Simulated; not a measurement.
Reactions of C2H5BClF (`BCC(F)Cl`).

Computed with an electronic-structure code on PBE0-D4/def2-TZVP structures; ΔE is electronic, products minus reactants. CBS: MP2 limit from def2 TZ/QZ plus the TZ coupled-cluster correction, frozen cores. This one scheme is used for every species. DFT in def2-TZVPP. Triplets are unrestricted, without spin–orbit coupling. For Br outer-core shells are correlated without core-valence functions, which leaves a few kJ/mol of doubt a bond. Scalar relativity is left out up to krypton. Each species was taken in one conformer, which may not be the lowest. Close contacts that the SMILES don't draw, and that count in the energies: Cl···B 2.15 Å in `BC(F)Cl`; S···B 2.15 Å in `BCC(F)S`.

| reaction | PBE-D4 (kJ/mol) | ωB97M-V (kJ/mol) | r2SCAN-D4 (kJ/mol) | MP2/CBS(def2) (kJ/mol) | CCSD(T)/CBS(def2) (kJ/mol) |
| --- | --- | --- | --- | --- | --- |
| `BCC(F)Cl` + H–F → `FC(F)Cl` + `BC` | 16 | 19 | 13 | 42 | 34 |
| `BCC(F)Cl` + H–F → `FCC(F)Cl` + BH₃ | 102 | 98 | 99 | 116 | 106 |
| `BCC(F)Cl` + SiH₄ → `BC[SiH3]` + `FCCl` | -37 | -33 | -35 | -36 | -34 |
| `BCC(F)Cl` + `OC[SiH](F)F` → `BOC[SiH](F)F` + `CC(F)Cl` | -148 | -149 | -150 | -150 | -150 |
| `BCC(F)Cl` + HBr → `BCC(Cl)Br` + H–F | -6 | 0 | 2 | -31 | -16 |
| `BCC(F)Cl` + `OCS` → `BSCO` + `CC(F)Cl` | -124 | -111 | -121 | -116 | -113 |
| `BCC(F)Cl` + `BNCC=C` → `BN(B)CC=C` + `CC(F)Cl` | -93 | -97 | -96 | -103 | -99 |
| `BCC(F)Cl` → `BC(F)Cl` + `[CH2]` (triplet) | 440 | 451 | 419 | 463 | 451 |
| `BCC(F)Cl` + H₂S → `BCC(F)S` + HCl | -34 | -14 | -21 | -21 | -14 |
| `BCC(F)Cl` + NH₃ → `BCC(N)F` + HCl | -19 | -22 | -20 | -17 | -20 |

Largest T1 diagnostic: 0.014, for `BSCO`.

Wall-clock times of runs on species here (2 to 15 atoms): PBE-D4/def2-TZVPP single point (25 runs), 0.2 to 3.2 s each; r2SCAN-D4/def2-TZVPP single point (25 runs), 0.45 to 6.5 s each; PBE0-D4/def2-TZVP relaxation (24 runs), 0.6 s to 1.8 min each; CCSD(T)/def2-TZVPP single point (25 runs), 0.25 s to 12 min each. They ran on 2 to 4 threads of various AMD EPYC, Arm Neoverse and Intel Xeon processors (where recorded). Some hosts were shared, and the program was a development build.
